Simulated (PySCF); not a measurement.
C6H17NSi, charge +1, doublet, geometry from GFN2-xTB (a state made from the parent by changing its charge; the spin is typed, not shown lowest). Base run: MP2/3-21G in PySCF.

The PySCF input:
```python
from pyscf import gto, scf, mp

mol = gto.M(
    atom='''
Si   -0.012804    2.188795   -0.186279
N     0.021889    0.412019    0.054000
C    -1.250296   -0.200896    0.279195
C    -1.600045   -1.291308   -0.740564
C    -1.428520   -0.739978    1.714081
C     1.259811   -0.281050   -0.056250
C     1.593307   -0.507131   -1.556742
C     1.444027   -1.570663    0.724626
H     1.376228    2.578071   -0.380244
H    -0.607174    2.663596    1.063028
H    -0.879018    2.372534   -1.348769
H    -1.984320    0.605537    0.162000
H    -0.973046   -2.172698   -0.652977
H    -2.628439   -1.595696   -0.563500
H    -1.522245   -0.894692   -1.749559
H    -0.963116   -1.709906    1.847210
H    -2.493407   -0.845377    1.902293
H    -1.017606   -0.037097    2.433629
H     2.022720    0.429608    0.293645
H     0.935073   -1.263761   -1.971986
H     1.480633    0.414684   -2.120648
H     2.621900   -0.846076   -1.635945
H     1.286863   -1.400148    1.786412
H     2.469146   -1.906387    0.585802
H     0.792130   -2.373296    0.393443
''',
    basis='3-21g',
    charge=1,
    spin=1,
    verbose=3,
)

mf = scf.UHF(mol)
mf.kernel()

pt = mp.MP2(mf, frozen=12)
pt.kernel()
print('E(MP2) = %.10f' % pt.e_tot)
```

Each row names what was changed in the base input (with any setting that the change needs).

```tsv
change	basis functions	E (Eh)	MP2 correlation (Eh)	SCF-reference HOMO (eV)	core-seconds (rough)
base	110	-577.79658	-0.69298	-16.35	10
basis = STO-3G	61	-573.95444	-0.38837	-15.70	5
basis = pcseg-0	110	-579.70722	-0.70175	-16.52	10
basis = 6-31G	110	-580.74595	-0.69264	-16.35	20
basis = 6-31G*	150	-581.21628	-0.99460	-16.47	30
basis = def2-SV(P)	150	___	___	___	30
```

### Question
Complete the blanks.

### Answer

- basis = def2-SV(P), E (Eh): -580.87763
- basis = def2-SV(P), MP2 correlation (Eh): -0.98250
- basis = def2-SV(P), SCF-reference HOMO (eV): -16.63

Totals compare only among sets that treat the same electrons; sets with core potentials leave the core out.

Open shells are given as the SCF converged; they aren't shown to be the lowest states, and a large step between rows can be another state.
